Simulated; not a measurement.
All-electron atom: Ni in [Ar] 3d10 (not the ground configuration). All-electron calculation, scalar-relativistic Kohn-Sham, AM05, spin-unpolarised, spherical densities, finite nucleus; Fermi nuclear charge, rms radius 3.7757 fm. Program: a radial shooting solver on a logarithmic mesh with Libxc functionals.

Normalised radial functions P(r) = r R(r), r in bohr:

r,2s
0.004365,0.3632
0.006358,0.4950
0.009334,0.6596
0.0136,0.8361
0.01996,0.9921
0.0293,1.0416
0.04268,0.8643
0.06266,0.3222
0.09126,-0.5752
0.134,-1.5884
0.1951,-2.1188
0.2865,-1.7768
0.4173,-0.9049
0.6126,-0.2366
0.8922,-0.0271
1.31,-0.0009
1.908,0.0000
2.801,0.0000
4.079,0.0000

2s: eigenvalue -970.85 eV, 1 radial node at r = 0.0728 bohr, <r> = 0.245 bohr, 90 % of the charge inside 0.380 bohr.

Time and hardware: the calculation behind this took 0.13 s (wall time) on one thread (processor not recorded).
